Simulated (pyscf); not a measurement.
Single points on ωB97X-D3(BJ)/def2-SVP structures (PySCF, gas phase). MP2 and CC: frozen core, UHF for open shells. ΔMP2 is the change of the MP2 total energy from the triple- to the quadruple-zeta basis.

Q: What is the homolytic dissociation enthalpy (298 K, CCSD(T)/def2-TZVPP + ΔMP2(QZVPP)) of the Ge–N bond of H₂Al–NH–GeH₃ (SMILES [AlH2][NH][GeH3]), to [HN–AlH₂]• + GeH₃•?

A: Ge–N to [HN–AlH₂]• + GeH₃•: 406.8 kJ/mol. The radicals are drawn with the spin at the cut bond; how far it spreads was not checked. [HN–AlH₂]• lies 125.5 kJ/mol over its isomer [H₂N–AlH]• (electronic energy, ωB97M-D3(BJ)/def2-TZVP). The CCSD(T) − MP2 part came from the unnamed code, without density fitting, on the same reference. The frozen core leaves the 3d shell of Ge correlated in the MP2 and CC values, and def2-TZVPP describes it poorly, which can shift differences by a few kcal/mol. Elements up to Kr have no core potential and no relativistic terms here.
